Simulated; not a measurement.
Reactions of `O[BH][GaH2]`.

Isolated molecules relaxed with PBE0-D4/def2-TZVP; ΔE leaves out vibrations. CCSD(T)/CBS is the MP2 limit (def2-TZVPP, def2-QZVPP) plus CCSD(T) − MP2 in def2-TZVPP, frozen cores. This one scheme is used for every species. def2 core potentials past Kr. For Ga, Se, Te outer-core shells are correlated without core-valence functions, which leaves a few kJ/mol of doubt a bond. Scalar relativity is left out up to krypton. One conformer a species, not always the lowest.

```json
{"reaction": "`O[BH][GaH2]` + `[CH3][AlH][Cl]` → `[CH3][Al]([Cl])[GaH2]` + `BO`", "CCSD(T)/CBS(def2) (kcal/mol)": "-11.9"}
{"reaction": "`O[BH][GaH2]` + `CB[TeH]` → `C[B]([GaH2])[TeH]` + `BO`", "CCSD(T)/CBS(def2) (kcal/mol)": "-4.3"}
{"reaction": "`O[BH][GaH2]` + `C#CO` → `OBC#CO` + `[GaH3]`", "CCSD(T)/CBS(def2) (kcal/mol)": "-19.4"}
{"reaction": "`O[BH][GaH2]` + `C[SeH]` → `C[Se][GaH2]` + `BO`", "CCSD(T)/CBS(def2) (kcal/mol)": "-33.8"}
{"reaction": "`O[BH][GaH2]` + H₂O → `[OH][GaH2]` + `BO`", "CCSD(T)/CBS(def2) (kcal/mol)": "-21.9"}
{"reaction": "`O[BH][GaH2]` + `CC(=N)S` → `CC(=N)SBO` + `[GaH3]`", "CCSD(T)/CBS(def2) (kcal/mol)": "-20.8"}
{"reaction": "`O[BH][GaH2]` + `N#C[SiH3]` → `N#C[SiH2][GaH2]` + `BO`", "CCSD(T)/CBS(def2) (kcal/mol)": "-9.9"}
{"reaction": "`O[BH][GaH2]` + `N#CO` → `N#COBO` + `[GaH3]`", "CCSD(T)/CBS(def2) (kcal/mol)": "?"}
{"reaction": "`O[BH][GaH2]` + `BC#C` → `BC#CBO` + `[GaH3]`", "CCSD(T)/CBS(def2) (kcal/mol)": "?"}
{"reaction": "`O[BH][GaH2]` + `[OH][AlH2]` → `[AlH2][O][GaH2]` + `BO`", "CCSD(T)/CBS(def2) (kcal/mol)": "?"}
```

Question: Fill in the missing values. (An estimate is asked.)

Answer: The calculation gave: `O[BH][GaH2]` + `N#CO` → `N#COBO` + `[GaH3]`: -35.1 kcal/mol; `O[BH][GaH2]` + `BC#C` → `BC#CBO` + `[GaH3]`: -17.9 kcal/mol; `O[BH][GaH2]` + `[OH][AlH2]` → `[AlH2][O][GaH2]` + `BO`: -25.3 kcal/mol.

Largest T1 diagnostic: 0.016, for `BC#CBO`.

Wall-clock times of runs on species here (3 to 12 atoms): PBE0-D4/def2-TZVPP single point (23 runs), 0.2 to 7.5 s each on 2 to 4 threads; PBE0-D4/def2-TZVP vibrational analysis (21 runs), 0.8 s to 3.2 min each on 2 to 4 threads, plus one NVIDIA H100 GPU for one of the runs. They ran on various AMD EPYC, Arm Neoverse and Intel Xeon processors (where recorded). Some hosts and some GPUs were shared, so the times are rough. The program was a development build.
